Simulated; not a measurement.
`BCBS` + H–F → `BCBF` + H₂S at 400 K and 1 bar (ligand exchange at a B–S bond).

Calculated with an electronic-structure code (gas phase, PBE0-D4/def2-TZVP geometries, no zero-point term in ΔE). CCSD(T)/CBS adds triple-zeta CCSD(T) − MP2 to the extrapolated MP2 energy (def2 sets, frozen cores). This one scheme is used for every species. One conformer a species, not always the lowest.

| species | CCSD(T)/CBS energy (Eh) | H − E (kJ/mol) | S (J/(mol·K)) |
| --- | --- | --- | --- |
| `BCBS` | -489.03837 | 213.8 | 354.3 |
| H–F | -100.39570 | 36.5 | 182.2 |
| `BCBF` | -190.47993 | 190.8 | 331.6 |
| H₂S | -398.97279 | 53.4 | 215.9 |

H − E and S are ideal-gas, rigid-rotor, harmonic terms from PBE0-D4/def2-TZVP, for one conformer and one mirror image of each species. 1 Eh = 2625.50 kJ/mol, R = 8.31446 J/(mol·K).

Question: By hand: ΔE, ΔH, ΔS and ΔG.

Answer: ΔE = (-190.47993) + (-398.97279) − (-489.03837) − (-100.39570) = -0.01865 Eh = -49.0 kJ/mol. Δ(H − E) = 190.8 + 53.4 − 213.8 − 36.5 = -6.1, so ΔH = -55.1 kJ/mol. ΔS = 331.6 + 215.9 − 354.3 − 182.2 = 11.0 J/(mol·K). ΔG = -55.1 − 400 × (11.0)/1000 = -59.5 kJ/mol.

Question: By hand: the equilibrium constant, and the temperature at which ΔG would vanish if ΔH and ΔS stayed fixed.

Answer: log₁₀ K = −ΔG/(RT ln 10) = 7.8. ΔH and −TΔS have one sign here, so there is no such temperature.

The number of gas molecules stays the same, so ΔS is small and ΔH decides. A doubt of 5 kJ/mol in ΔE shifts log₁₀ K by 0.7 here. Other conformers and mirror images would add mixing entropy, several J/(mol·K) or more a flexible species. Modes under 60 cm⁻¹, often nearly free rotors, make the harmonic entropy too high. These are equilibria of isolated gas molecules and say nothing of rates. Largest T1 diagnostic: 0.014 (customary marks: 0.02 for closed shells, 0.045 for open ones).

ΔS is within the doubt of such terms, so its sign, and with it that verdict, could turn.

Wall-clock times of runs on species here (2 to 10 atoms): PBE0-D4/def2-TZVP relaxation (4 runs), 0.6 s to 5.3 min each; PBE0-D4/def2-TZVP vibrational analysis (4 runs), 1.2 s to 5.5 min each. They ran on 2 threads of Arm Neoverse V2 or Intel Xeon at 2.5 GHz (where recorded). Some hosts were shared, and the program was a development build.
